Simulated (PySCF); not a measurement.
**Group charges in GeH3(NHEt)**

Compound: GeH3(NHEt), C₂H₉GeN.
Cartesian coordinates in Å at the PBE0-D3(BJ)/def2-SVP level; atoms count from 1:
```xyz
13
C2H9GeN angstrom
Ge     0.4194    1.6819    1.1639
H      0.3467    1.6760    2.7012
H      1.8895    1.6294    0.6908
H     -0.2041    2.9885    0.6172
N     -0.4845    0.2067    0.6014
C     -0.5173   -0.2965   -0.7481
C      0.1555   -1.6524   -0.9119
H     -0.9823   -0.3471    1.2865
H     -1.5580   -0.3582   -1.1253
H     -0.0193    0.4363   -1.4066
H      1.2065   -1.6072   -0.5875
H      0.1278   -1.9921   -1.9595
H     -0.3494   -2.4174   -0.2996
```

Atomic charges (e) from the PBE0/pcSseg-1 (pcSseg-2 on Ge) density (PySCF):

```
atom  Mulliken      IAO  Hirshfeld  ESP-fitted
 Ge1   +0.2880  +0.6135    +0.3448     +0.2899
  H2   -0.0195  -0.0925    -0.0722     -0.0454
  H3   -0.0322  -0.1136    -0.0806     -0.0495
  H4   -0.0358  -0.1191    -0.0835     -0.0649
  N5   -0.6180  -0.6486    -0.2534     -0.7237
  C6   -0.0279  -0.1249    -0.0214     +0.3651
  C7   -0.2897  -0.4180    -0.1230     -0.4187
  H8   +0.1861  +0.2505    +0.1080     +0.3464
  H9   +0.1113  +0.1210    +0.0305     -0.0304
 H10   +0.1091  +0.1281    +0.0393     +0.0299
 H11   +0.1169  +0.1382    +0.0359     +0.1117
 H12   +0.1066  +0.1341    +0.0398     +0.0872
 H13   +0.1052  +0.1313    +0.0357     +0.1026
```

Problem. Cut each of the bonds Ge1–N5, N5–C6 and C7–C6 in turn and sum the charges on the side of the atom named first.

Solution. In e; the other side holds the opposite charge:

```csv
bond cut,piece,atoms,Mulliken,IAO,Hirshfeld,ESP-fitted
Ge1–N5,GeH3,4,+0.200,+0.288,+0.108,+0.130
N5–C6,GeNH4,6,-0.231,-0.110,-0.037,-0.247
C7–C6,CH3,4,+0.039,-0.014,-0.012,-0.117
```

Extremes among these pieces. Mulliken: lowest GeNH4 at N5, highest GeH3 at Ge1; IAO: lowest GeNH4 at N5, highest GeH3 at Ge1; Hirshfeld: lowest GeNH4 at N5, highest GeH3 at Ge1; ESP-fitted: lowest GeNH4 at N5, highest GeH3 at Ge1.

Problem. Do the schemes agree better on the pieces than on the single atoms at the cuts?

Solution. The spread between schemes averages 0.182 e for the pieces and 0.364 e for the atoms named first; it is smaller for the piece at 3 of the 3 cuts. On average they agree better on the pieces. The sign differs between schemes (beyond ±0.03 e) for CH3 at C7.

The structure is a single PBE0-D3(BJ)/def2-SVP conformer in the gas phase; no vibrational or solvent corrections. The calculation is non-relativistic, for germanium too.

The PBE0/pcSseg-1 Ge:pcSseg-2 NMR shielding run behind this (13 atoms in its input) took 22 s of wall time on one thread of Arm Neoverse V1, with a peak memory of 0.88 GiB. The host was shared, so the time is rough.
